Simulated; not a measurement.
Pt(dmpm)(CO)2 (C₇H₁₄O₂P₂Pt). Charge 0, multiplicity 3. Geometry PBE-D4/def2-SVP, that of the neutral singlet; atoms count from 1.

Cartesian coordinates in Å:
```
Pt -0.0703 1.9911 -0.2894
P -1.3675 0.0075 0.3875
C -2.2872 -0.9686 -0.8859
C -2.4292 -0.2372 1.8830
C 0.1614 -1.0252 0.7112
P 1.4026 0.0158 -0.2295
C 1.7009 -0.9569 -1.7738
C 2.9998 -0.2204 0.6742
H -3.2245 -0.4333 -1.1356
H -1.6768 -1.0229 -1.8077
H -2.5318 -1.9935 -0.5378
H -1.9249 0.2168 2.7579
H -3.3886 0.2949 1.7276
H -2.6345 -1.3094 2.0818
H 0.1057 -2.1038 0.4465
H 0.4017 -0.9364 1.7915
H 0.7574 -1.0163 -2.3495
H 2.0762 -1.9799 -1.5633
H 2.4404 -0.4166 -2.3970
H 3.7995 0.3171 0.1271
H 3.2764 -1.2911 0.7660
H 2.9115 0.2320 1.6809
C 0.2443 3.2343 1.1399
O 0.4329 4.0013 1.9977
C -0.4681 2.6004 -2.0670
O -0.7072 3.0003 -3.1361
```

In the def2 sets Pt takes a core potential; there is no spin–orbit coupling. At PBE0-D4/def2-SVP a singlet of charge 0 lies 3.48 eV below the triplet at the same geometry.

(1) Estimate the Mulliken populations from the PBE0/def2-SVP orbitals of the program.

(2) Where does the spin sit?

(3) And the Mayer bond orders between heavy atoms (over 0.3)?

Results:

(1) 
```tsv
atom	charge (e)	spin (α − β)	d electrons
Pt1	0.16	0.69	8.59
P2	0.07	0.23	–
C3	-0.19	0.01	–
C4	-0.21	0.02	–
C5	-0.26	0.00	–
P6	0.07	0.23	–
C7	-0.19	0.01	–
C8	-0.21	0.02	–
H9	0.10	0.00	–
H10	0.09	0.00	–
H11	0.08	0.01	–
H12	0.10	0.00	–
H13	0.10	0.00	–
H14	0.08	0.01	–
H15	0.09	0.00	–
H16	0.11	0.00	–
H17	0.09	0.00	–
H18	0.08	0.01	–
H19	0.10	0.00	–
H20	0.10	0.00	–
H21	0.08	0.01	–
H22	0.10	0.00	–
C23	-0.15	0.25	–
O24	-0.13	0.14	–
C25	-0.17	0.25	–
O26	-0.13	0.14	–
```
Mulliken values depend strongly on the basis.

(2) Summed by element: Pt 0.69, P 0.45, C 0.55, H 0.03, O 0.27, of 2 unpaired in all. Largest on single atoms: Pt1 0.69, C23 0.25, C25 0.25.

(3) Pt1–P2 0.49 (2.46 Å); Pt1–P6 0.49 (2.46 Å); Pt1–C23 0.97 (1.92 Å); Pt1–C25 0.95 (1.92 Å); P2–C3 0.99 (1.85 Å); P2–C4 1.00 (1.85 Å); P2–C5 0.93 (1.87 Å); C5–P6 0.93 (1.87 Å); P6–C7 0.99 (1.85 Å); P6–C8 1.00 (1.85 Å); C23–O24 2.24 (1.17 Å); C25–O26 2.24 (1.17 Å).
